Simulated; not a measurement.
Name a neutral molecule of Al, C, O and H with HOMO–LUMO gap (B3LYP/def2-TZVPP) between 6.70 and 7.00 eV and size of the dipole moment (ωB97M-V/def2-TZVPP) between 1.35 and 1.65 D (PBE0-D4/def2-TZVP geometry).

`C[O][Al]1[CH2]C[O]1` (6.96 eV, 1.40 D); `C=[CH][Al]([OH])[OH]` (6.80 eV, 1.42 D). Other molecules can fit too; these were computed, each in one conformer that needn't be the lowest.

B3LYP here is the variant with VWN-RPA as its local correlation; programs differ in this.

Wall-clock times of runs on species here: PBE0-D4/def2-TZVP relaxation (2 runs), 22 to 73 s each. They ran on 4 threads of Arm Neoverse V1 or Intel Xeon Platinum 8488C. Shared hosts; development build.
